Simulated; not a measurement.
CH₃AlOS, 7 atoms. Total charge 0; spin multiplicity 1. The bonds changed during the relaxation, so this is another structure than the one it started from. All runs use 2 threads of an Intel Xeon 6975P-C on a shared host. Correlated methods freeze the cores. Open-shell runs search over several starts.

How many basis functions does each run have, and how long does it take? RHF-CCSD(T)/def2-TZVPP energy; RKS PBE0-D4/def2-TZVP frequencies; UKS ωB97X-V/def2-TZVPP energy of the cation; RKS ωB97M-V/def2-QZVPP energy; direct RPA on PBE orbitals/def2-TZVPP energy; RHF-CCSD(T)/def2-SVP energy; RHF-MP2/def2-QZVPP energy; RKS ωB97M-V/def2-SVP energy; RKS ωB97X-V/def2-TZVPP energy; UHF-CCSD(T)/def2-TZVPP energy of the cation; UKS ωB97M-V/def2-TZVPP energy of the cation; RKS B3LYP-D4/def2-TZVPP energy and forces. (Estimate.)

Computed: Other jobs shared the machine, so times are rough.

```tsv
level	job	functions	wall time	peak host memory (GiB)
RHF-CCSD(T)/def2-SVP	energy	79	1 s	0.36
RKS B3LYP-D4/def2-TZVPP	energy and forces	188	2.2 s	0.44
RKS ωB97M-V/def2-SVP	energy	79	2.3 s	0.36
direct RPA on PBE orbitals/def2-TZVPP	energy	188	2.4 s	0.36
RKS ωB97X-V/def2-TZVPP	energy	188	3.9 s	0.47
RKS ωB97M-V/def2-QZVPP	energy	344	8.5 s	1.1
RHF-MP2/def2-QZVPP	energy	344	9 s	1.4
RHF-CCSD(T)/def2-TZVPP	energy	188	15 s	2
UKS ωB97X-V/def2-TZVPP	energy of the cation	188	21 s	0.91
UKS ωB97M-V/def2-TZVPP	energy of the cation	188	23 s	0.95
RKS PBE0-D4/def2-TZVP	frequencies	154	51 s	0.38
UHF-CCSD(T)/def2-TZVPP	energy of the cation	188	3.2 min	2.1
```

B3LYP here is the variant with VWN-RPA as its local correlation; programs differ in this.
